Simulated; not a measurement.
Species: Cm4+. Configuration: [Rn] 5f6. Calculated with a radial shooting solver on a logarithmic mesh with Libxc functionals: scalar-relativistic Kohn-Sham, SCAN, spin-polarised, spherical densities, finite nucleus; open shells are filled with parallel spins first (spin-orbit coupling, left out, can overturn this in heavy ions); meta-GGA in the generalised Kohn-Sham scheme; Fermi nuclear charge, rms radius 5.8153 fm.

Local quantities along the radius. ELF = 1/(1 + alpha^2) is the electron localisation function; alpha = (tau - tau_W)/tau_unif compares the Pauli kinetic energy density with that of the uniform gas (summed over spins). tau is taken from the large components.

r (bohr)     ELF    alpha
0.0008115  1.000  0.01850
0.001082   1.000  0.02128
0.001455   0.999  0.02547
0.001941   0.999  0.03171
0.002589   0.998  0.04173
0.00348    0.996  0.05956
0.004642   0.992  0.09210
0.006241   0.975   0.1612
0.008324   0.911   0.3118
0.01119    0.696   0.6603
0.01493    0.405    1.211
0.02007    0.353    1.355
0.02677    0.563   0.8815
0.0357     0.739   0.5946
0.048      0.660   0.7181
0.06402    0.381    1.276
0.08607    0.464    1.075
0.1148     0.701   0.6533
0.1543     0.495    1.010
0.2058     0.349    1.364
0.2768     0.694   0.6635
0.3691     0.587   0.8384
0.4923     0.307    1.502
0.6619     0.630   0.7661
0.8828     0.520   0.9603
1.187      0.443    1.121
1.583      0.604   0.8098
2.128      0.485    1.030
2.839      0.104    2.936
3.817      0.002    20.61
5.09       0.000    369.9

On this mesh the ELF has minima near r = 0.017, 0.075, 0.18, 0.49, 1.0 bohr, which separate the shells, and maxima near 0.036 (0.74), 0.11 (0.70), 0.32 (0.71), 0.76 (0.63), 1.6 (0.60).

Cost: the calculation behind this needed 0.45 s on one thread (processor not recorded).
